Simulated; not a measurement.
Isolated molecules relaxed with PBE0-D4/def2-TZVP; ΔE leaves out vibrations. CCSD(T)/CBS adds triple-zeta CCSD(T) − MP2 to the extrapolated MP2 energy (def2 sets, frozen cores). DFT in def2-TZVPP. B3LYP here is the variant with VWN-RPA as its local correlation; programs differ in this. HSE06 is defined as in plane-wave codes. For Ge outer-core shells are correlated without core-valence functions, which leaves a few kJ/mol of doubt a bond. Scalar relativity is left out up to krypton. One conformer a species, not always the lowest.

Consider the redistribution: `N[SiH](O)C=S` + `Cl[CH2][GeH3]` → `N[SiH](O)Cl` + `S=C[CH2][GeH3]`.

```csv
level,ΔE (kcal/mol),difference from CCSD(T)/CBS
r2SCAN-D4,-43.9,-2.7
B97M-V,-44.5,-3.3
PBE0-D4,-42.7,-1.5
HSE06-D4,-42.7,-1.5
BHLYP-D4,-42.6,-1.4
PBE,-41.5,-0.3
BLYP,-40.2,1.0
B3LYP,-41.4,-0.2
HSE06,-42.6,-1.4
MP2/def2-QZVPP,-43.6,-2.4
CCSD(T)/CBS,-41.2,0
```

Largest T1 diagnostic among the species: 0.015.

From BLYP to BHLYP (50 % exact exchange), in def2-TZVPP and without D4, ΔE moves by −2.3 kcal/mol. Leaving LDA and LC-ωPBE aside and taking each functional with its dispersion term where it has one, the values, not all of them listed here, spread over 3.9 kcal/mol, from B97M-V to BLYP-D4. LDA lies −2.2 kcal/mol from PBE without D4.

CCSD(T)/CBS has its own doubt, a few kJ/mol and more with outer-core shells, so smaller differences from it don't rank the levels.

Wall-clock times of runs on species here (8 to 10 atoms): BLYP-D4/def2-TZVPP single point (4 runs), 1.6 to 2.8 s each; PBE0-D4/def2-TZVPP single point (4 runs), 2.9 to 5.5 s each; MP2/def2-QZVPP single point (4 runs), 20 to 40 s each; PBE0-D4/def2-TZVP vibrational analysis (4 runs), 99 s to 2.3 min each. They ran on 2 to 4 threads of Arm Neoverse N1 or Arm Neoverse V1 (where recorded). Some hosts were shared, so the times are rough. The program was a development build.
